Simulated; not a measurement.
Results at the PBE0-D4/def2-TZVP geometry: HOMO–LUMO gap (PBE0/def2-TZVPP) 6.42 eV; LUMO energy (ωB97M-V/def2-TZVPP) 1.23 eV; HOMO–LUMO gap (ωB97M-V/def2-TZVPP) 10.31 eV.

Task: Which molecule gave them?
A. `F[SiH]1C[S][GeH2]1`
B. `C[Si]1(Br)C=N1`
C. `OC([SiH3])[SiH3]`
D. `F[Si@H]1S[C@@H]1[GeH3]`

Result: A. The others give `C[Si]1(Br)C=N1`: 5.73, 1.39, 10.22; `OC([SiH3])[SiH3]`: 7.84, 1.68, 11.74; `F[Si@H]1S[C@@H]1[GeH3]`: 6.86, 1.53, 10.89.

Wall times of runs on species here: PBE0-D4/def2-TZVP vibrational analysis (3 runs), 99 s to 2.6 min each. They ran on 4 threads of Arm Neoverse V1 or Intel Xeon Platinum 8488C. Shared hosts; development build.
